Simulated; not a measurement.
Yb I, 70 electrons, occupied as [Kr] 4d10 4f14 5s2 5p5 6s2 6p1 (not the ground configuration). Method: Dirac Kohn-Sham, exchange-only PBE, spin-unpolarised, spherical densities, finite nucleus; open shells fill j = l - 1/2 first; Fermi nuclear charge, rms radius 5.3108 fm; computed with a radial shooting solver on a logarithmic mesh with Libxc functionals.

Normalised radial functions P(r) = r R(r) (large component), r in bohr:

```
   r/bohr * 5p1/2, o 5p3/2, + 6s1/2 (the largest magnitude, 0.955, reaches the edge; | marks zero, & curves that meet)
 0.001168                             &+
 0.001609                             &+
 0.002216                             &+
 0.003076                             &+
 0.004236                             o&
 0.005833                             |&
 0.008097                             |&*
  0.01115                             |+&
  0.01548                             |+ o*
  0.02132                             +   o*
  0.02936                            +|    o*
  0.04075                           + |     o*
  0.05612                           + |    *o
  0.07791                            +* o
   0.1073                       * o   |+
   0.1478                   *o        |  +
   0.2051                       o*    | +
   0.2825                           + |   o  *
    0.389                        +    |            o*
     0.54                            +|    *  o
   0.7436               *    o        |     +
    1.032  *  o                       |       +
    1.422   o*                        |+
    1.958            o *    +         |
    2.718            +         o *    |
    3.743              +            o*|
    5.154                    +        &
    7.155                          +  &
    9.853                            +&
    13.68                             &
    18.84                             &
```

5p1/2: eigenvalue -36.543 eV, 3 radial nodes at r = 0.0796, 0.236, 0.596 bohr, <r> = 1.35 bohr, 90 % of the charge inside 1.99 bohr. 5p3/2: eigenvalue -30.223 eV, 3 radial nodes at r = 0.0870, 0.252, 0.635 bohr, <r> = 1.46 bohr, 90 % of the charge inside 2.15 bohr. 6s1/2: eigenvalue -5.107 eV, 5 radial nodes at r = 0.0236, 0.0939, 0.244, 0.565, 1.44 bohr, <r> = 3.55 bohr, 90 % of the charge inside 5.26 bohr.

The calculation behind this needed 0.19 s (wall time) on one thread of Intel Xeon Platinum 8375C. The host was shared with other jobs.
